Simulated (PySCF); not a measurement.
Gas-phase reaction: SbH3 + C2H2 (acetylene) + CH3COOH = Sb(CH3)3 + CO2

Computed with PySCF and rigid-rotor harmonic-oscillator thermochemistry at 1 bar. † marks an energy on the PBE0/def2-TZVP geometry and frequencies; other levels use their own. MP2 freezes the core. All species are closed-shell singlets. Sb: scalar-relativistic def2 core potential, no spin-orbit coupling. MP2 isn't extrapolated to the basis-set limit; its ΔH°(298 K) is -313.1 kJ in def2-SVP and -337.7 kJ in def2-TZVPP. The harmonic model lacks anharmonicity and excited electronic states, which grow with temperature; levels with a mode under 35 cm⁻¹ are left out. Internal rotation in CH3COOH is treated as a harmonic vibration of one conformer, which makes the entropy rough. Soft modes under 120 cm⁻¹ make the harmonic entropy rough for Sb(CH3)3.

ΔH° and ΔS° at 298 K: HF/def2-TZVP† -269 kJ, -150 J/K; MP2/def2-SVP† -313 kJ, -150 J/K; PBE/def2-SVP -311 kJ, -147 J/K; PBE/def2-TZVP† -317 kJ, -150 J/K; LDA/def2-TZVP† -323 kJ, -150 J/K; ωB97M-V/def2-TZVP† -305 kJ, -150 J/K.

**Question.** With the heat capacities included, give log10 K (1 bar) at 600, 1000, 1400, 2000, 2500 K from HF/def2-TZVP†, MP2/def2-SVP†, PBE/def2-SVP, PBE/def2-TZVP†, LDA/def2-TZVP†, ωB97M-V/def2-TZVP†.

**Answer.** 
| T (K) | HF/def2-TZVP† | MP2/def2-SVP† | PBE/def2-SVP | PBE/def2-TZVP† | LDA/def2-TZVP† | ωB97M-V/def2-TZVP† |
|---|---|---|---|---|---|---|
| 600 | 15.6 | 19.5 | 19.4 | 19.9 | 20.4 | 18.7 |
| 1000 | 6.3 | 8.6 | 8.7 | 8.9 | 9.2 | 8.2 |
| 1400 | 2.4 | 4.0 | 4.1 | 4.2 | 4.4 | 3.7 |
| 2000 | -0.5 | 0.6 | 0.7 | 0.7 | 0.9 | 0.4 |
| 2500 | -1.9 | -0.9 | -0.8 | -0.8 | -0.7 | -1.1 |
